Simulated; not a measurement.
Results of a calculation; reference values are marked as such.
Species: Cm LXXXV. Configuration: [Ne] 3s2. Code: a radial shooting solver on a logarithmic mesh with Libxc functionals. Model: scalar-relativistic Kohn-Sham, BLYP, spin-polarised, spherical densities, finite nucleus; Fermi nuclear charge, rms radius 5.8153 fm.

Normalised radial functions P(r) = r R(r), r in bohr:

r	3s
0.000647	0.5317
0.0007966	0.6067
0.0009887	0.6923
0.001227	0.7848
0.001511	0.8789
0.001875	0.9790
0.002309	1.0731
0.002865	1.1615
0.003556	1.2303
0.004378	1.2650
0.005434	1.2510
0.006744	1.1653
0.008303	0.9934
0.01031	0.7026
0.01279	0.2866
0.01575	-0.2233
0.01954	-0.8237
0.02406	-1.3859
0.02986	-1.8146
0.03706	-1.9087
0.04563	-1.5312
0.05664	-0.5956
0.07029	0.7527
0.08654	2.0868
0.1074	3.0159
0.1333	3.1150
0.1641	2.4607
0.2037	1.4458
0.2508	0.6341
0.3113	0.1843
0.3863	0.0341

3s: eigenvalue -13335.9 eV, 2 radial nodes at r = 0.0144, 0.0626 bohr, <r> = 0.129 bohr, 90 % of the charge inside 0.188 bohr.

Run time: the run behind this took 0.12 s of wall time on one thread (processor not recorded).
